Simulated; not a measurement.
Ac II, configuration [Rn] 7s2.

Method: Dirac Kohn-Sham, PBE, spin-unpolarised, spherical densities, finite nucleus; Fermi nuclear charge, rms radius 5.6697 fm; computed with a radial shooting solver on a logarithmic mesh with Libxc functionals.

Energy parts (hartree):
total: -25773.2750
kinetic: 31001.8862
electron-nucleus: -65988.7475
Hartree: 9663.7288
exchange-correlation: -450.1425

Orbitals (lengths in bohr, moments of r in powers of bohr; <r^-3> diverges for s and p1/2):
orbital	occ.	eigenvalue (hartree)	<r^-3>	<r^2>	<1/r>	<r^4>
1s1/2	2	-3923.506	-	0.0002874	115.6	2.337e-07
2s1/2	2	-723.8188	-	0.004257	29.03	0.00003224
2p1/2	2	-697.7695	-	0.002951	29.00	0.00001859
2p3/2	4	-578.3540	31330	0.004120	21.93	0.00003335
3s1/2	2	-180.6588	-	0.02752	10.60	0.001150
3p1/2	2	-168.7012	-	0.02479	10.51	0.0009800
3p3/2	4	-141.4352	7660	0.03097	8.649	0.001502
3d3/2	4	-122.0557	1358	0.02335	8.552	0.0009602
3d5/2	6	-116.4295	1065	0.02500	8.163	0.001087
4s1/2	2	-45.07136	-	0.1288	4.534	0.02383
4p1/2	2	-39.71619	-	0.1290	4.426	0.02448
4p3/2	4	-32.73217	1980	0.1575	3.785	0.03630
4d3/2	4	-24.07902	326.3	0.1587	3.600	0.03908
4d5/2	6	-22.78397	249.2	0.1680	3.464	0.04368
4f5/2	6	-11.44598	59.82	0.1665	3.180	0.05057
4f7/2	8	-11.11981	56.21	0.1714	3.129	0.05346
5s1/2	2	-9.86194	-	0.5719	1.980	0.4606
5p1/2	2	-7.84341	-	0.6285	1.868	0.5672
5p3/2	4	-6.27747	441.7	0.7698	1.633	0.8522
5d3/2	4	-3.32576	58.17	1.015	1.402	1.577
5d5/2	6	-3.09898	43.82	1.080	1.353	1.788
6s1/2	2	-1.73992	-	2.857	0.8265	11.71
6p1/2	2	-1.17755	-	3.630	0.7277	19.51
6p3/2	4	-0.92680	68.69	4.613	0.6348	31.74
7s1/2	2	-0.34003	-	17.34	0.3194	434.0

The highest occupied level is 7s1/2 at -9.253 eV. The density falls to 0.001 e/bohr^3 at r = 5.15 bohr. Summed over all electrons, <r^2> = 87.78 bohr^2, which gives a Langevin (diamagnetic) susceptibility term of -69.5 x 10^-6 cm^3/mol. For comparison, the ionisation energy in NIST's Atomic Spectra Database is 11.75 eV (semi-empirical). In exact Kohn-Sham theory the highest level is minus the ionisation energy, but local and semilocal functionals leave it too shallow, through self-interaction and a potential that decays too fast; potentials with the right tail come closer. The electron density at the nucleus is 4.846e+06 e/bohr^3.

Cost: the run behind this took 0.17 s on one thread (processor not recorded).
